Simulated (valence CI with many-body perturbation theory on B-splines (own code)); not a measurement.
# Fr XXXVIII: E2, M1 decay

Calculated by relativistic CI+MBPT: four valence electrons over a frozen Dirac-Fock core [Kr] 4d10, a basis of 7 s, 7 p, 7 d, 7 f, 4 g, 2 h functions for each j, with the one-electron correlation potential Σ1 (screened to all orders), the two-electron term Σ2, the three-electron term Σ3, Breit, model QED; selected single and double excitations, second order for the rest, scaled by the run's own slope (own B-spline code, finite nucleus).

The last digits are not significant, and no measured levels were compared; by estimate large intervals hold to a few tenths of a per cent, small ones and those within an open d or f shell to about a per cent. Excitations out of the core, of the other parity, are not computed and may begin above about 222 eV (a cautious bound); beyond it only levels of the ground parity were kept, without lifetimes.

Lines 51 to 100 of 120 in falling wavelength, among levels below 1792400 cm⁻¹, chosen from the decays that carry over 1 % of a level's rate. Wavelengths and rates use the calculated energies. Electric multipoles are in the length gauge, E1 and E2 with the static RPA response of the core. Weak lines are less certain than strong ones. Lines between different terms over intervals too small for the method are left out, as are lines whose strength nearly cancels. Where a level lies close to another of its J and parity, the split of strength between their lines is uncertain.

Levels are named by their leading jj configuration (3d3/2^4 stands for four electrons in 3d with j = 3/2), which in mixed levels can hold well under half, so a name can repeat and another be missing. Letters in brackets count levels of one name in rising energy.

```csv
λ vac (Å),Upper,Lower,Type,A (s⁻¹),Branch %
1466,(4f5/2^2 4f7/2^2) J=7 [a],(4f5/2^3 4f7/2) J=6 [a],M1,6.66e+03,67.6
1442,(4f5/2^2 4f7/2^2) J=4 [b],(4f5/2^3 4f7/2) J=5 [b],M1,1.20e+03,13.3
1442,(4f5/2^2 4f7/2^2) J=4 [a],(4f5/2^3 4f7/2) J=3 [a],M1,2.29e+03,14.2
1422,(4f5/2^2 4f7/2^2) J=5 [c],(4f5/2^3 4f7/2) J=5 [b],M1,2.59e+03,33.2
1408,(4f5/2^2 4f7/2^2) J=2 [a],(4f5/2^3 4f7/2) J=2 [a],M1,8.90e+02,6.1
1403,(4f5/2^3 4f7/2) J=2 [b],(4f5/2^4) J=2,M1,1.55e+03,95.2
1393,(4f5/2^2 4f7/2^2) J=1 [a],(4f5/2^3 4f7/2) J=2 [b],M1,5.26e+03,47.4
1388,(4f5/2^3 4f7/2) J=4 [c],(4f5/2^3 4f7/2) J=3 [a],M1,7.86e+02,8.6
1375,(4f5/2^3 4f7/2) J=5 [b],(4f5/2^3 4f7/2) J=5 [a],M1,6.84e+02,25.1
1372,(4f5/2^2 4f7/2^2) J=2 [b],(4f5/2^3 4f7/2) J=3 [b],M1,1.23e+02,1.1
1362,(4f5/2^2 4f7/2^2) J=3 [a],(4f5/2^3 4f7/2) J=2 [a],M1,9.14e+03,62.9
1355,(4f5/2^2 4f7/2^2) J=2 [a],(4f5/2^3 4f7/2) J=3 [a],M1,3.43e+03,23.7
1344,(4f5/2^2 4f7/2^2) J=3 [b],(4f5/2^3 4f7/2) J=2 [b],M1,1.10e+03,28.8
1321,(4f5/2^2 4f7/2^2) J=6 [b],(4f5/2^3 4f7/2) J=5 [b],M1,2.96e+03,52.6
1313,(4f5/2^2 4f7/2^2) J=3 [a],(4f5/2^3 4f7/2) J=3 [a],M1,4.23e+03,29.1
1293,(4f5/2^2 4f7/2^2) J=2 [b],(4f5/2^3 4f7/2) J=2 [a],M1,1.04e+03,9.4
1274,(4f5/2^4) J=0,(4f5/2^4) J=2,E2,3.61e+00,83.2
1258,(4f5/2^3 4f7/2) J=1 [b],(4f5/2^3 4f7/2) J=1 [a],M1,8.86e+01,1.9
1257,(4f5/2^2 4f7/2^2) J=3 [b],(4f5/2^3 4f7/2) J=3 [b],M1,1.23e+03,32.4
1248,(4f5/2^2 4f7/2^2) J=2 [b],(4f5/2^3 4f7/2) J=3 [a],M1,3.80e+02,3.4
1191,(4f5/2^2 4f7/2^2) J=3 [b],(4f5/2^3 4f7/2) J=2 [a],M1,2.48e+02,6.5
1176,(4f5/2^2 4f7/2^2) J=6 [a],(4f5/2^3 4f7/2) J=5 [a],M1,1.60e+04,91.0
1175,(4f5/2^2 4f7/2^2) J=2 [a],(4f5/2^3 4f7/2) J=1 [a],M1,6.36e+03,43.9
1168,(4f5/2^2 4f7/2^2) J=4 [a],(4f5/2^3 4f7/2) J=4 [a],M1,4.36e+03,27.1
1168,(4f5/2^3 4f7/2) J=4 [a],(4f5/2^4) J=4,M1,8.26e+03,97.5
1153,(4f5/2^2 4f7/2^2) J=2 [c],(4f5/2^3 4f7/2) J=2 [b],M1,9.42e+02,7.0
1152,(4f5/2^2 4f7/2^2) J=3 [b],(4f5/2^3 4f7/2) J=3 [a],M1,5.33e+02,14.0
1148,(4f5/2^3 4f7/2) J=6 [b],(4f5/2^3 4f7/2) J=7,M1,5.41e+02,30.5
1136,(4f5/2^2 4f7/2^2) J=9,(4f5/2^3 4f7/2) J=8,M1,6.86e+03,96.9
1133,(4f5/2^3 4f7/2) J=4 [c],(4f5/2^3 4f7/2) J=4 [a],M1,7.28e+03,79.9
1118,(4f5/2^2 4f7/2^2) J=4 [b],(4f5/2^3 4f7/2) J=3 [b],M1,9.90e+02,10.9
1106,(4f5/2^3 4f7/2) J=4 [b],(4f5/2^3 4f7/2) J=5 [a],M1,3.26e+02,8.7
1094,(4f5/2^2 4f7/2^2) J=2 [b],(4f5/2^3 4f7/2) J=1 [a],M1,4.15e+03,37.4
1088,(4f5/2^2 4f7/2^2) J=2 [c],(4f5/2^3 4f7/2) J=3 [b],M1,4.39e+03,32.6
1082,(4f5/2^2 4f7/2^2) J=3 [a],(4f5/2^3 4f7/2) J=4 [a],M1,2.81e+02,1.9
1081,(4f5/2^2 4f7/2^2) J=5 [a],(4f5/2^3 4f7/2) J=6 [a],M1,1.13e+03,11.0
1077,(4f5/2^2 4f7/2^2) J=5 [a],(4f5/2^3 4f7/2) J=4 [a],M1,5.96e+03,58.0
1048,(4f5/2^2 4f7/2^2) J=1 [a],(4f5/2^3 4f7/2) J=1 [a],M1,5.67e+03,51.1
1041,(4f5/2^2 4f7/2^2) J=5 [b],(4f5/2^3 4f7/2) J=4 [a],M1,2.80e+03,40.1
1039,(4f5/2^2 4f7/2^2) J=8 [b],(4f5/2^3 4f7/2) J=7,M1,3.50e+03,84.5
1038,(4f5/2^2 4f7/2^2) J=2 [c],(4f5/2^3 4f7/2) J=2 [a],M1,4.69e+03,34.8
1034,(4f5/2^2 4f7/2^2) J=4 [b],(4f5/2^3 4f7/2) J=3 [a],M1,3.90e+03,43.1
1012,(4f5/2^3 4f7/2) J=6 [b],(4f5/2^3 4f7/2) J=6 [a],M1,5.73e+02,32.3
1009,(4f5/2^2 4f7/2^2) J=2 [c],(4f5/2^3 4f7/2) J=3 [a],M1,1.05e+03,7.8
991.8,(4f5/2^2 4f7/2^2) J=2 [d],(4f5/2^3 4f7/2) J=2 [a],M1,2.83e+03,24.5
981.4,(4f5/2^3 4f7/2) J=3 [a],(4f5/2^4) J=4,M1,2.10e+03,64.4
970.5,(4f5/2^2 4f7/2^2) J=3 [b],(4f5/2^3 4f7/2) J=4 [a],M1,4.10e+02,10.8
920.5,(4f5/2^2 4f7/2^2) J=0 [a],(4f5/2^3 4f7/2) J=1 [a],M1,3.32e+03,93.7
916.3,(4f5/2^3 4f7/2) J=3 [b],(4f5/2^4) J=4,M1,9.98e+02,11.6
905.9,(4f5/2^2 4f7/2^2) J=2 [c],(4f5/2^3 4f7/2) J=1 [a],M1,1.37e+03,10.2
```

Cost: the run behind this needed 3.6 min on one thread of Intel Xeon at 2.3 GHz. The host was shared with other jobs.
